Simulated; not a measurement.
Consider the atomization: `[CH3][AlH][GeH2][CH3]` → Al• + 2 C• + Ge• + 9 H•.

Calculated with an electronic-structure code (gas phase, PBE0-D4/def2-TZVP geometries, no zero-point term in ΔE). CCSD(T)/CBS is the MP2 limit (def2-TZVPP, def2-QZVPP) plus CCSD(T) − MP2 in def2-TZVPP, frozen cores. This one scheme is used for every species, atoms too. DFT in def2-TZVPP. B3LYP here is the variant with VWN-RPA as its local correlation; programs differ in this. No spin–orbit coupling; open shells (•) take unrestricted orbitals. Spin–orbit coupling would lower the free atoms: a little for Al, C; clearly for Ge. For Ge outer-core shells are correlated without core-valence functions, so the limit isn't a true one: a few kJ/mol of doubt a bond, and 10 to 20 or more in all where bonds break to atoms. Scalar relativity is left out up to krypton. One conformer a species, not always the lowest.

`[CH3][AlH][GeH2][CH3]`:

Z-matrix (Å, degrees):
```
C
Al 1 1.955
H 1 1.092 2 113.3
H 1 1.096 2 110.6 3 121.5
H 1 1.096 2 110.5 3 -121.4
Ge 2 2.484 1 119.9 3 -179.2
H 2 1.593 1 120.7 3 0.8
C 6 1.969 2 114.3 1 -0.8
H 6 1.549 2 110.8 1 121.2
H 6 1.549 2 110.9 1 -122.8
H 8 1.091 6 110.3 2 -60.0
H 8 1.091 6 110.4 2 179.9
H 8 1.091 6 110.3 2 59.7
```

CCSD(T)/CBS gives +4233.1 kJ/mol.

(1) Another level gave +4202.6 kJ/mol. Which?
A. PBE0/def2-TZVPP
B. PBE/def2-TZVPP
C. CCSD/def2-TZVPP
D. B3LYP-D4/def2-TZVPP

Largest T1 diagnostic among the species: 0.018.

## Answers

(1) B. PBE 4202.6, PBE0 4185.7, CCSD/def2-TZVPP 4110.3, B3LYP-D4 4212.8 kJ/mol.

The D4 term adds +36.4 kJ/mol with B3LYP and +19.5 kJ/mol with PBE0; it sums over pairs of atoms, weighted by their polarisabilities, and B3LYP, whose exchange is more repulsive, gets the larger term. From PBE to PBE0 (25 % exact exchange), in def2-TZVPP and without D4, ΔE moves by −17.0 kJ/mol: exact exchange takes away binding that semilocal exchange gives to molecules.

For atomizations the MP2-based limit and the directly extrapolated one differ by several kJ/mol either way, and by 10 to 25 for some Ge, Se and Sn compounds, so smaller differences from it don't rank the levels.

Wall-clock times of runs on species here (13 atoms): PBE0-D4/def2-TZVPP single point, 3.9 s; B3LYP-D4/def2-TZVPP single point, 6.5 s; PBE0-D4/def2-TZVP relaxation, 29 s; MP2/def2-QZVPP single point, 33 s; CCSD(T)/def2-TZVPP single point, 4.2 min. They ran on 4 threads of Arm Neoverse V1. The hosts were shared, so the times are rough. The program was a development build.
